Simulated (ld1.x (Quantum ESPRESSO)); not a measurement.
# Reading a pseudo-wave (curium (Cm))

Columns: radius, all-electron u(r) and pseudo u(r) of the 6d shell (level -2.03 eV) of curium in the configuration [Xe] 4f14 5d10 5f7 6s2 6p6 6d1 7s2 7p0; PBEsol, scalar-relativistic, PAW scheme, ld1.x (Quantum ESPRESSO) 7.5.

| r (bohr) | all-electron | pseudo |
| --- | --- | --- |
| 0.163 | -0.0442 | -0.0008 |
| 0.325 | -0.1041 | -0.0065 |
| 0.488 | 0.1642 | -0.0213 |
| 0.650 | 0.2561 | -0.0479 |
| 0.813 | 0.1669 | -0.0879 |
| 0.975 | 0.0040 | -0.1402 |
| 1.138 | -0.1644 | -0.2030 |
| 1.300 | -0.3064 | -0.2718 |
| 1.463 | -0.4161 | -0.3427 |
| 1.625 | -0.4939 | -0.4100 |
| 1.788 | -0.5456 | -0.4698 |
| 1.950 | -0.5763 | -0.5179 |
| 2.113 | -0.5913 | -0.5526 |
| 2.275 | -0.5946 | -0.5730 |
| 2.438 | -0.5896 | -0.5802 |
| 2.600 | -0.5788 | -0.5763 |
| 2.763 | -0.5640 | -0.5642 |
| 2.925 | -0.5466 | -0.5471 |
| 3.088 | -0.5273 | -0.5275 |
| 3.250 | -0.5072 | -0.5072 |
| 3.413 | -0.4863 | -0.4863 |
| 3.575 | -0.4653 | -0.4653 |
| 3.738 | -0.4442 | -0.4442 |
| 3.900 | -0.4233 | -0.4233 |
| 4.063 | -0.4026 | -0.4026 |
| 4.225 | -0.3824 | -0.3824 |

(1) How many radial nodes do the two functions have?

(2) At about which radius was the pseudo-wave matched?

(3) Is the pseudo-wave norm-conserving?

Results:

(1) The all-electron 6d function has n − l − 1 = 3 (the table is too coarse to show those close to the nucleus); the pseudo-wave has 0, since the states of the same l below it are removed with the core.

(2) 3.25 bohr, where the columns begin to agree (steps of 0.16 bohr).

(3) No, it belongs to a PAW set: the norm inside the radius is not constrained, and the difference is carried by the augmentation charge.

The run behind this took 2.3 s (wall time) on one thread (processor not recorded).
